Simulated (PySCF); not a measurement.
**Removing an electron from `CC[Si@H](Cl)[SiH2][SiH2]NC`**

Species: C3H14ClNSi3.
Cartesian coordinates in Å at the PBE0-D3(BJ)/def2-SVP level; atoms count from 1:
```xyz
22
C3H14ClNSi3 angstrom
C     -3.0863   -1.1132    0.1929
C     -2.3965   -1.2346   -1.1629
Si    -1.6898    0.3950   -1.7824
Cl    -0.6058    0.0285   -3.5297
Si    -0.1242    1.2780   -0.2821
Si     1.4597   -0.4072    0.1052
N      2.5692    0.1246    1.3245
C      3.7797   -0.5734    1.6880
H     -3.9118   -0.3834    0.1697
H     -3.5106   -2.0761    0.5167
H     -2.3837   -0.7872    0.9769
H     -1.5644   -1.9576   -1.1158
H     -3.0910   -1.6141   -1.9320
H     -2.7865    1.3508   -2.1270
H      0.5138    2.4964   -0.8707
H     -0.7830    1.6678    1.0087
H      0.6968   -1.6688    0.4268
H      2.2228   -0.6983   -1.1479
H      2.2017    0.7170    2.0604
H      4.2009   -1.0755    0.8023
H      3.6384   -1.3502    2.4650
H      4.5509    0.1265    2.0520
```

Level: wB97X-D/def2-SVPD (PySCF). Frontier orbitals with their largest atomic shares (Löwdin; up to four atoms above 4 %):

```
orbital  ε (eV)                              main atoms
 HOMO−3  -10.49   Cl4 42 %, Si5 11 %, Si3 11 %, Si6 7 %
 HOMO−2  -10.08   Si5 18 %, Si6 15 %, Cl4 13 %, C2 13 %
 HOMO−1   -9.46  Si5 26 %, Si3 21 %, Cl4 16 %, Si6 10 %
   HOMO   -8.69                                       ?
   LUMO    1.37  Si3 23 %, Si5 19 %, Cl4 12 %, Si6 12 %
 LUMO+1    1.50  Si5 19 %, Si3 16 %, Si6 12 %, Cl4 11 %
 LUMO+2    1.78    Si5 19 %, Si6 16 %, Si3 11 %, C2 6 %
```

Task: What vertical ionisation energy does ΔSCF give, and how far is −ε(HOMO) from it?

Result: ΔSCF: 8.78 eV (847 kJ/mol; threshold wavelength 141 nm); ⟨S²⟩ of the doublet left behind is 0.759, against 0.75 for a pure doublet. −ε(HOMO) is 8.69 eV, 0.09 eV below it. In exact Kohn–Sham theory the two would be equal; wB97X-D (range-separated hybrid) comes within 0.09 eV of that here.

Task: On which atoms does the HOMO lie?

Result: N7 (silicon-bound nitrogen) 52 %, Si6 (SiH2 silicon) 11 %, C8 (N-methyl carbon) 10 %, H17 (Si–H hydrogen) 7 %. The HOMO−1 lies 0.77 eV lower.

Task: With α = 145.3 au, estimate the like-pair dispersion coefficient by London's formula C6 = (3/4)α²I.

Result: I = 0.3227 Eh, so C6 ≈ 5110 au, a rough estimate.

Task: Shift the occupied levels rigidly so that −ε(HOMO) equals the ΔSCF value. What binding energies result?

Result: The shift is +0.09 eV: HOMO 8.78, HOMO−1 9.55, HOMO−2 10.17, HOMO−3 10.58 eV. A rigid shift is only a rough guide to the deeper ionisations.

The structure is a single PBE0-D3(BJ)/def2-SVP conformer in the gas phase; no vibrational or solvent corrections.

Note: wB97X-D ran without an empirical dispersion term, which enters the total energy and its gradient alone.

Cost: the TDDFT wB97X-D/def2-SVPD run behind this (22 atoms in its input) took 7.6 min (wall time) on one thread (processor not recorded).
